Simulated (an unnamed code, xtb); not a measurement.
One start relaxed at several levels (xtb for GFN2-xTB, else the unnamed code in def2-TZVP; correlated levels with the program's default frozen cores; the unnamed code runs restricted): trisilane (intended: SMILES [SiH3][SiH2][SiH3]), reference geometry (rough xTB geometry).

```xyz
11

Si    -0.7956     1.4408    -1.0833
Si     0.8180    -0.0907    -0.4375
Si     0.2071    -1.3734     1.3949
H     -0.4313     2.2818    -2.2260
H     -2.0411     0.7619    -1.4481
H     -1.1200     2.3531     0.0165
H      2.0895     0.6005    -0.1602
H      1.1677    -0.9693    -1.5681
H     -1.0264    -2.1174     1.1249
H     -0.0673    -0.5270     2.5589
H      1.1997    -2.3604     1.8280
```
Charge 0, spin multiplicity 1.

MP2 started from a stationary point reached with PBE0/def2-TZVP. Bonds are judged by distance (1.2 times the sum of covalent radii, 1.32 for bridging hydrogen, 1.5 where pieces are held stiffly; atoms across a flat four-ring of two O, N, S or halogen bridges, and doubly bridged s-block atoms, are not joined).

```csv
level,first stationary point,lowering from it (kcal/mol),final structure,point group,Si–Si bonds (Å),Si–H bonds (Å),lowest mode (cm⁻¹),"rough cost (core-s, shared machine)"
GFN2-xTB,minimum,0.0,same bonds,C2v,2.315,1.465 to 1.474,31,-
PBE,minimum,0.0,same bonds,C2v,2.349,1.497 to 1.500,84,200
PBE0,minimum,0.0,same bonds,C2v,2.341,1.488 to 1.491,86,300
MP2,minimum,0.0,same bonds,C2v,?,?,88,800 (from a pre-relaxed start)
```

Q: Estimate the withheld MP2 entries.

A: 
- MP2, Si–Si bonds (Å): 2.347
- MP2, Si–H bonds (Å): 1.480 to 1.483
